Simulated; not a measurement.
Task: Name a neutral molecule of C, N and H with HOMO–LUMO gap (ωB97M-V/def2-TZVPP) between 11.60 and 11.90 eV and HOMO–LUMO gap (B3LYP/def2-TZVPP) between 6.85 and 7.15 eV (PBE0-D4/def2-TZVP geometry).

Result: `N#CC1C=CCC1` (11.87 eV, 7.05 eV); `C=C1CC(C#N)C1` (11.63 eV, 6.92 eV); `N#CC1C=CCCC1` (11.82 eV, 7.07 eV). Other molecules can fit too; these were computed, each in one conformer that needn't be the lowest.

B3LYP here is the variant with VWN-RPA as its local correlation; programs differ in this.

Wall-clock times of runs on species here: PBE0-D4/def2-TZVP vibrational analysis (2 runs), 1.7 to 2.1 min each. They ran on one NVIDIA H100 GPU, with 2 threads of AMD EPYC 7R13. Shared hosts and GPUs; development build.
